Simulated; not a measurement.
Lv, 116 electrons, occupied as [Rn] 5f14 6d10 7s2 7p4 (a chosen configuration; the ground configuration is not known). Method: scalar-relativistic Kohn-Sham, PBEsol, spin-unpolarised, spherical densities, point nucleus; computed with a radial shooting solver on a logarithmic mesh with Libxc functionals.

Unscreened Slater integrals over Kohn-Sham orbitals (cm^-1).

integral,value
"F0(7p,7p)",65348
"F2(7p,7p)",35079
"F0(7p,7s)",76834
"G1(7p,7s)",34677
"F0(7p,6d)",80872
"F2(7p,6d)",26586
"G1(7p,6d)",10830
"G3(7p,6d)",8830.8
"F0(7p,6p)",83214
"F2(7p,6p)",19262
"G0(7p,6p)",2770.4
"G2(7p,6p)",3888.5
"F0(7s,7s)",102040
"F0(7s,6d)",115030
"G2(7s,6d)",39010
"F0(7s,6p)",122470
"G1(7s,6p)",16182
"F0(6d,6d)",140690
"F2(6d,6d)",75616
"F4(6d,6d)",51236
"F0(6d,6p)",158320
"F2(6d,6p)",79957
"G1(6d,6p)",91227
"G3(6d,6p)",57926
"F0(6p,6p)",187710
"F2(6p,6p)",103040

Derived for the open shells (J is the average intra-shell exchange parameter used in DFT+U). 7p: J = F2/5 = 7016 cm^-1.

Timing: the calculation behind this took 0.34 s on one thread of Intel Xeon Platinum 8259CL. The host was shared, so the time is rough.
